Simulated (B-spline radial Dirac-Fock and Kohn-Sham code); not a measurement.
Neutral hassium: differential elastic cross section for electrons at 361 eV

These are calculated numbers from a radial finite-basis atomic code; the model is relativistic (Dirac) partial waves in the static field of the Dirac-Fock atom with Furness-McCarthy exchange, without polarisation or absorption potentials.

```
θ (°)  dσ/dΩ (a₀²/sr)  Sherman function
    0             115             0.000
  0.5             115             0.000
    1             114             0.000
    2             109            -0.001
    4            92.4            -0.002
    8            49.0            -0.005
   12            17.8            -0.017
   16            4.45            -0.061
   24            1.64             0.007
   32            2.67             0.101
   45           0.419             0.396
   60           0.587            -0.319
   75           0.676            -0.173
   90          0.0589             0.789
  105           0.190             0.149
  120          0.0826            -0.542
  135           0.401            -0.114
  150          0.0538            -0.050
  165           0.621             0.019
  180            1.73             0.000
```

Task: What integrated cross sections go with this distribution?

Result: The total elastic cross section is 14.3 a₀², the first transport cross section 3.94 a₀² and the second, weighted with (3/2) sin²θ, 5.00 a₀². The mean deflection is ⟨1 − cos θ⟩ = 0.276, and 9.3 % of the collisions scatter beyond 90°.

On this grid of angles the cross section has minima near 24°, 45°, 90°, 120°, 150°, from interference among the few low partial waves with large phase shifts.

Phase shifts modulo π (rad) for κ = −1 to −5: -1.011, -0.520, 0.090, 0.387, 0.333.
